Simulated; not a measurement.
Results of a calculation; reference values are marked as such.
All-electron atom: No101+ in 1s1.

Code: a radial shooting solver on a logarithmic mesh with Libxc functionals. Model: scalar-relativistic Kohn-Sham, BLYP, spin-polarised, spherical densities, finite nucleus; open shells are filled with parallel spins first (spin-orbit coupling, left out, can overturn this in heavy ions); Fermi nuclear charge, rms radius 5.9 fm (estimated from 0.836 A^(1/3) + 0.57 fm).

Energy parts (Ry):
| part | energy |
|---|---|
| total | -12437.5108 |
| kinetic | 18369.9506 |
| electron-nucleus | -30805.1301 |
| Hartree | 84.3108 |
| exchange-correlation | -86.6421 |

Orbitals (lengths in bohr, moments of r in powers of bohr; <r^-3> diverges for s and p1/2; r(max) is where P^2 peaks):
1s up: occ. 1; eigenvalue (Ry) -12375.72; <r^2> 0.0001886; r(max) 0.006582; <r> 0.01150

The highest occupied level is 1s up at -168380 eV. Spin moment in Bohr magnetons: 1. The density falls to 0.001 e/bohr^3 at r = 0.09 bohr. The electron density at the nucleus is 6.831e+06 e/bohr^3 (large components only). For comparison, the ionisation energy in NIST's Atomic Spectra Database is 168804 eV (theoretical). In exact Kohn-Sham theory the highest level is minus the ionisation energy, but local and semilocal functionals leave it too shallow, through self-interaction and a potential that decays too fast; potentials with the right tail come closer.

Run time: the calculation behind this took 0.04 s of wall time on one thread (processor not recorded).
